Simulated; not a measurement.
Pa, configuration [Rn] 5f(up 1.25, down 0.75) 6d(up 0.5, down 0.5) 7s2 (fractional occupations, a model configuration). Calculated with a radial shooting solver on a logarithmic mesh with Libxc functionals: non-relativistic Kohn-Sham, BLYP, spin-polarised, spherical densities, point nucleus; relativity is left out, which matters for an element this heavy.

Normalised radial functions P(r) = r R(r), r in bohr:

| r | 6d up |
|---|---|
| 0.002013 | 0.0000 |
| 0.002381 | 0.0000 |
| 0.002794 | 0.0001 |
| 0.003279 | 0.0001 |
| 0.003879 | 0.0002 |
| 0.004552 | 0.0002 |
| 0.005342 | 0.0004 |
| 0.006319 | 0.0006 |
| 0.007415 | 0.0009 |
| 0.008702 | 0.0015 |
| 0.01021 | 0.0023 |
| 0.01208 | 0.0036 |
| 0.01418 | 0.0054 |
| 0.01664 | 0.0081 |
| 0.01968 | 0.0122 |
| 0.02309 | 0.0179 |
| 0.0271 | 0.0256 |
| 0.03206 | 0.0366 |
| 0.03762 | 0.0501 |
| 0.04415 | 0.0665 |
| 0.05181 | 0.0852 |
| 0.06129 | 0.1054 |
| 0.07192 | 0.1221 |
| 0.0844 | 0.1315 |
| 0.09984 | 0.1275 |
| 0.1172 | 0.1049 |
| 0.1375 | 0.0609 |
| 0.1626 | -0.0061 |
| 0.1909 | -0.0797 |
| 0.224 | -0.1459 |
| 0.2628 | -0.1836 |
| 0.3109 | -0.1726 |
| 0.3649 | -0.1062 |
| 0.4282 | 0.0050 |
| 0.5065 | 0.1401 |
| 0.5944 | 0.2463 |
| 0.6975 | 0.2931 |
| 0.8251 | 0.2531 |
| 0.9683 | 0.1311 |
| 1.136 | -0.0485 |
| 1.333 | -0.2481 |
| 1.577 | -0.4372 |
| 1.851 | -0.5657 |
| 2.172 | -0.6281 |
| 2.57 | -0.6243 |
| 3.016 | -0.5690 |
| 3.539 | -0.4820 |
| 4.186 | -0.3762 |
| 4.912 | -0.2762 |
| 5.765 | -0.1874 |
| 6.765 | -0.1163 |
| 8.003 | -0.0631 |
| 9.391 | -0.0313 |
| 11.02 | -0.0136 |
| 13.04 | -0.0048 |
| 15.3 | -0.0015 |

6d up: eigenvalue -3.589 eV, 3 radial nodes at r = 0.160, 0.425, 1.09 bohr, <r> = 3.02 bohr, 90 % of the charge inside 4.70 bohr.

Time and hardware: the calculation behind this needed 0.2 s of wall time on one thread (processor not recorded).
